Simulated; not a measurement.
Input (wB97X-V/def2-TZVP):

Input:
```yaml
crystal:
  periodic: [false, false, false]
  atoms:
    - {symbol: Cu, position_ang: [-0.32601261, -0.14402152, -0.24774018]}
    - {symbol: O, position_ang: [1.05650955, 0.35830251, 0.78178674]}
    - {symbol: H, position_ang: [1.00228917, 1.31020413, 0.93017126]}
basis:
  gaussian:
    orbitals: def2-TZVP
hamiltonian:
  xc: {name: wB97X-V}
relax: {f_tol: 0.003, max_steps: 100}
```

Output:

```
Functional definition: wB97X-V
integrals: 0.03 GiB planned
726 factors; their error is unknown
integrals: 0.07 GiB planned
142 factors; integrals over basis functions are off by at most 4.3e-5 eV
mean field: 0.30 GiB planned
mean field evaluation 1: about -46692.5101 eV, gradient 7.6e1 eV
mean field evaluation 2: about -46672.0705 eV, gradient 1.8e2 eV
mean field evaluation 4: about -46699.3291 eV, gradient 7.2e0 eV
mean field evaluation 8: about -46699.4039 eV, gradient 1.9e-1 eV
mean field evaluation 16: about -46699.4040 eV, gradient 6.4e-5 eV
mean field -46699.40404253 eV, -1716.1714445702 hartree, gradient 1.4e-5 eV, S^2 0.000000; 0 other end points of the search recorded, 0 dependent functions left out
the calculation of the forces begins
reference -46699.40404081 eV, -1716.1714445069 hartree; 19, 19 occupied and 63, 63 virtual orbitals, 726 factors
relax step   1: F+E_penalty+E_count = -46699.40404253 eV  Δ(F+E_penalty+E_count) = +0.000e0 eV  max|allowed force component| = 1.530e-1 eV/Å  Δτ_max = 0.0000 Å  (36 SCF iters, accepted)
these checks for a lower state are left out or cut short: starts, cluster_reference, orbital_swaps, neighbouring_geometries, increment
integrals: 0.03 GiB planned
726 factors; their error is unknown
integrals: 0.07 GiB planned
142 factors; integrals over basis functions are off by at most 4.3e-5 eV
mean field: 0.30 GiB planned
mean field -46699.40484387 eV, -1716.1714740186 hartree, gradient 2.6e-5 eV, S^2 0.000000; 0 other end points of the search recorded, 0 dependent functions left out
the calculation of the forces begins
reference -46699.40484214 eV, -1716.1714739553 hartree; 19, 19 occupied and 63, 63 virtual orbitals, 726 factors
relax step   2: F+E_penalty+E_count = -46699.40484387 eV  Δ(F+E_penalty+E_count) = -8.013e-4 eV  max|allowed force component| = 1.054e-1 eV/Å  Δτ_max = 0.0036 Å  (44 SCF iters, accepted)
these checks for a lower state are left out or cut short: starts, cluster_reference, orbital_swaps, neighbouring_geometries, increment
integrals: 0.03 GiB planned
726 factors; their error is unknown
integrals: 0.07 GiB planned
142 factors; integrals over basis functions are off by at most 4.2e-5 eV
mean field: 0.30 GiB planned
mean field evaluation 32: about -46699.4056 eV, gradient 2.8e-3 eV
mean field -46699.40561883 eV, -1716.1715024979 hartree, gradient 2.7e-5 eV, S^2 0.000000; 0 other end points of the search recorded, 0 dependent functions left out
the calculation of the forces begins
reference -46699.40561710 eV, -1716.1715024344 hartree; 19, 19 occupied and 63, 63 virtual orbitals, 726 factors
relax step   3: F+E_penalty+E_count = -46699.40561883 eV  Δ(F+E_penalty+E_count) = -7.750e-4 eV  max|allowed force component| = 2.845e-2 eV/Å  Δτ_max = 0.0094 Å  (43 SCF iters, accepted)
these checks for a lower state are left out or cut short: starts, cluster_reference, orbital_swaps, neighbouring_geometries, increment
integrals: 0.03 GiB planned
726 factors; their error is unknown
integrals: 0.07 GiB planned
142 factors; integrals over basis functions are off by at most 4.2e-5 eV
mean field: 0.30 GiB planned
mean field -46699.40563279 eV, -1716.1715030110 hartree, gradient 2.6e-5 eV, S^2 0.000000; 0 other end points of the search recorded, 0 dependent functions left out
the calculation of the forces begins
reference -46699.40563106 eV, -1716.1715029475 hartree; 19, 19 occupied and 63, 63 virtual orbitals, 726 factors
relax step   4: F+E_penalty+E_count = -46699.40563279 eV  Δ(F+E_penalty+E_count) = -1.396e-5 eV  max|allowed force component| = 1.586e-2 eV/Å  Δτ_max = 0.0016 Å  (44 SCF iters, accepted)
these checks for a lower state are left out or cut short: starts, cluster_reference, orbital_swaps, neighbouring_geometries, increment
integrals: 0.03 GiB planned
726 factors; their error is unknown
integrals: 0.07 GiB planned
142 factors; integrals over basis functions are off by at most 4.2e-5 eV
mean field: 0.30 GiB planned
mean field -46699.40563659 eV, -1716.1715031507 hartree, gradient 2.2e-5 eV, S^2 0.000000; 0 other end points of the search recorded, 0 dependent functions left out
the calculation of the forces begins
reference -46699.40563486 eV, -1716.1715030872 hartree; 19, 19 occupied and 63, 63 virtual orbitals, 726 factors
relax step   5: F+E_penalty+E_count = -46699.40563659 eV  Δ(F+E_penalty+E_count) = -3.800e-6 eV  max|allowed force component| = 1.624e-4 eV/Å  Δτ_max = 0.0004 Å  (29 SCF iters, accepted)
integrals: 0.03 GiB planned
726 factors; their error is unknown
integrals: 0.07 GiB planned
142 factors; integrals over basis functions are off by at most 4.2e-5 eV
mean field: 0.30 GiB planned
mean field evaluation 64: about -46699.4056 eV, gradient 3.5e-3 eV
mean field -46699.40563659 eV, -1716.1715031507 hartree, gradient 2.2e-5 eV, S^2 0.000000; 1 other end points of the search recorded, 0 dependent functions left out
the calculation of the forces begins
reference -46699.40563486 eV, -1716.1715030872 hartree; 19, 19 occupied and 63, 63 virtual orbitals, 726 factors
Total energy: -46699.40563486 eV, -1716.1715030872 hartree
Atom 0 at    -0.325403    -0.150842    -0.248655 Å, force     0.000050     0.000022     0.000038 eV/Å
Atom 1 at     1.045747     0.363882     0.775616 Å, force    -0.000050     0.000140    -0.000007 eV/Å
Atom 2 at     1.012442     1.311445     0.937256 Å, force    -0.000000    -0.000162    -0.000032 eV/Å
Dipole moment:    -0.757982    -0.038305    -0.518386 e Å
```
